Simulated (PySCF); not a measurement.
Several orderings of computed values.

Species are written as SMILES; each is one conformer at its optimised geometry, gas phase, non-relativistic unless stated. Electronic properties by PySCF.

The conformers computed, where there is a choice (atom-mapped SMILES and torsion angles):
- `[CH:1]#[C:2][CH2:3][Si@:4]([CH3:5])([C:6]#[N:7])[C:8](=[O:9])[OH:10]`: C2–C3–Si4–C5 53°, C3–Si4–C8–O9 1°, H–O10–C8–Si4 -179°
- `[CH:1]#[C:2][CH2:3][SiH2:4][Si@@H:5]([CH3:6])[SiH3:7]`: C2–C3–Si4–Si5 -46°, C3–Si4–Si5–C6 -50°
- `[F:1][C:2]([F:3])([F:4])/[CH:5]=[CH:6]\[CH:7]([Cl:8])[Cl:9]`: F1–C2–C5–C6 -60°, C5–C6–C7–Cl8 -120°
- `[CH2:1]=[CH:2][c:3]1[o:4][n:5][cH:6][c:7]1[CH2:8][CH3:9]`: C1–C2–C3–O4 -1°, C6–C7–C8–C9 -94°
- `[CH2:1]=[CH:2][Si@H:3]([N:4]=[CH2:5])[C:6](=[O:7])[O:8][CH3:9]`: C1–C2–Si3–N4 -76°, C2–Si3–N4–C5 128°, C2–Si3–C6–O7 -18°, Si3–C6–O8–C9 179°
- `[CH3:1][CH2:2][P:3](=[O:4])([CH2:5][CH3:6])[CH2:7][CH3:8]`: C1–C2–P3–O4 -56°, C2–P3–C5–C6 -177°, C2–P3–C7–C8 56°
- `[CH2:1]=[C:2]([CH3:3])[C@@H:4]1[CH2:5][CH2:6][O:7]1`: C1–C2–C4–C5 103°

**Question.** Rank by HOMO energy, highest first (PBE0/pcSseg-1 at GFN2-xTB geometries).
A. `CC1=C(C)OCC1`
B. `C[Si@@H]([SiH3])[SiH2]CC#C`
C. `C=Cc1oncc1CC`
D. `C#CC[Si@](C)(C#N)C(=O)O`
E. `C=C[Si@H](N=C)C(=O)OC`
F. `FC(F)(F)/C=C\C(Cl)Cl`

**Answer.** A (-5.66 eV), C (-6.77 eV), E (-7.07 eV), B (-7.51 eV), D (-7.91 eV), F (-8.79 eV).

**Question.** Rank by dipole moment, lowest first (PBE0/pcSseg-1 at GFN2-xTB geometries).
A. `CCP(=O)(CC)CC`
B. `C=C(C)[C@@H]1CCO1`
C. `C#CC[Si@](C)(C#N)C(=O)O`
D. `c1c(CC)c(C=C)on1`
E. `C#CC[SiH2][Si@@H](C)[SiH3]`
F. `FC(F)(F)/C=C\C(Cl)Cl`
G. `C=C[Si@H](N=C)C(=O)OC`

**Answer.** E (1.06 D), F (1.82 D), B (2.17 D), G (2.84 D), D (3.38 D), C (3.71 D), A (3.97 D).

**Question.** Rank by smallest rotational constant, highest first (GFN2-xTB).
A. `C#CC[SiH2][Si@@H](C)[SiH3]`
B. `CC1=C(C)OCC1`
C. `C=CC1=C(CC)C=NO1`
D. `FC(F)(F)/C=C\C(Cl)Cl`

**Answer.** B (1.658 GHz), C (0.961 GHz), A (0.839 GHz), D (0.563 GHz).

**Question.** By how much do the two ends of that ranking differ?

**Answer.** By 1.095 GHz, between `CC1=C(C)OCC1` and `FC(F)(F)/C=C\C(Cl)Cl`.

**Question.** Rank by HOMO–LUMO gap, lowest first (PBE0/pcSseg-1 at GFN2-xTB geometries).
A. `FC(F)(F)/C=C\C(Cl)Cl`
B. `CCP(=O)(CC)CC`
C. `C=Cc1oncc1CC`
D. `C#CC[SiH2][Si@@H](C)[SiH3]`
E. `CC1=C(C)OCC1`
F. `C=C[Si@H](N=C)C(=O)OC`
G. `C[Si@@](CC#C)(C#N)C(=O)O`

**Answer.** C (5.39 eV), F (6.04 eV), G (6.64 eV), E (6.87 eV), A (7.03 eV), D (7.14 eV), B (8.16 eV).

Timing: 8 timed runs behind this (PBE0/pcSseg-1 NMR shielding; inputs of 12 to 23 atoms) took 16 to 78 s of wall time each (median 45 s), on one thread of various Arm Neoverse and Intel Xeon processors (where recorded). Some hosts were shared with other jobs.
